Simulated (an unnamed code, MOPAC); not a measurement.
Species: chloro selenohypochlorite, SeCl$_{2}$ (charge 0, singlet). SMILES: Cl[Se]Cl
Geometry from a B3LYP-D3(BJ)/def2-TZVP (unnamed code) optimisation:
```
Se
Cl 1 2.1758
Cl 1 2.1758 2 101.74
```

Wanted: vertical ionisation energy to the doublet, in eV. Set-up: no dispersion term unless named; UHF or UKS for open shells; no spin-orbit coupling; non-relativistic; six Cartesian d functions in 6-31G* and its kin unless marked 5d; each state is the SCF solution reached for its charge and spin. First-principles rows: single points at B3LYP-D3(BJ) geometries (unnamed code). Semi-empirical rows: differences of heats of formation at the shared geometry for vertical values.

```json
[
 {"species": "charge 1, doublet", "coefficient": "+1", "E at B3LYP/6-31G* (unnamed code), Eh": "-3321.34363", "E at wB97X-V/def2-TZVPD (unnamed code), Eh": "-3321.27535", "heat of formation at PM6 (MOPAC), kcal/mol": "193.74"},
 {"species": "charge 0, singlet", "coefficient": "-1", "E at B3LYP/6-31G* (unnamed code), Eh": "-3321.68863", "E at wB97X-V/def2-TZVPD (unnamed code), Eh": "-3321.62596", "heat of formation at PM6 (MOPAC), kcal/mol": "-12.88"}
]
```

 1 Eh = 27.2114 eV and 1 eV = 23.0605 kcal/mol.

Question: Work the quantity out at each level.

Answer: 
- B3LYP/6-31G*: the sum of coefficient times E is 0.34500 Eh, or 9.388 eV. Result: 9.39 eV.
- wB97X-V/def2-TZVPD: the sum of coefficient times E is 0.35061 Eh, or 9.541 eV. Result: 9.54 eV.
- PM6: the sum of coefficient times heat of formation is 206.62 kcal/mol, or 8.96 eV.
